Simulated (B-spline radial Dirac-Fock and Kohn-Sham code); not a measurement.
# Photoabsorption cross section of Bh⁺ by shell

System: the Bh⁺ ion, configuration [Rn] 5f14 6d4 7s2 (predicted ground configuration).

These are calculated numbers from a B-spline atomic structure program; the model is the independent-particle Dirac-Slater model, thresholds from Dirac-Fock.

Computed thresholds (eV): K 168852.7, L1 33794.7, L2 32749.4, L3 24466.8, M1 9024.7, M2 8540.7, M3 6545.2, M4 5810.1, M5 5453.3, N1 2554.3, N2 2324.2, N3 1762.2, N4 1406.5, N5 1311.3, N6 842.3, N7 815.6, O1 648.5, O2 548.0, O3 396.2, O4 248.6, O5 226.2, O6 54.37, O7 50.38, P1 118.8, P2 83.26, P3 54.39, P4 17.51, P5 15.98, Q1 16.69.

| photon energy (eV) | total (b) | K (%) | L (%) | M (%) | N (%) | O (%) | P (%) | Q (%) |
| --- | --- | --- | --- | --- | --- | --- | --- | --- |
| 33 | 1.492e+07 | – | – | – | – | – | 96.4 | 3.6 |
| 40 | 8.613e+06 | – | – | – | – | – | 96.5 | 3.5 |
| 80 | 9.155e+06 | – | – | – | – | 77.0 | 22.4 | 0.6 |
| 237 | 1.942e+06 | – | – | – | – | 85.0 | 14.6 | 0.4 |
| 400 | 990500 | – | – | – | – | 88.5 | 11.2 | 0.3 |
| 1486.9 | 2.310e+06 | – | – | – | 83.1 | 16.1 | 0.8 | 0.0 |
| 5414.7 | 145100 | – | – | – | 80.1 | 18.3 | 1.6 | 0.0 |
| 6000 | 341900 | – | – | 66.8 | 26.5 | 6.1 | 0.5 | 0.0 |
| 9251.7 | 145400 | – | – | 73.0 | 21.3 | 5.2 | 0.5 | 0.0 |
| 15400 | 40700 | – | – | 72.8 | 21.1 | 5.4 | 0.7 | 0.0 |
| 15600 | 39400 | – | – | 72.8 | 21.1 | 5.4 | 0.7 | 0.0 |
| 22500 | 15520 | – | – | 72.8 | 20.9 | 5.5 | 0.8 | 0.0 |
| 58900 | 4951 | – | 73.8 | 19.0 | 5.4 | 1.5 | 0.3 | 0.0 |
| 80000 | 2250 | – | 74.1 | 18.8 | 5.4 | 1.5 | 0.3 | 0.0 |
| 102000 | 1197 | – | 74.2 | 18.7 | 5.3 | 1.5 | 0.3 | 0.0 |
| 200000 | 745.5 | 72.1 | 20.8 | 5.2 | 1.5 | 0.4 | 0.1 | 0.0 |
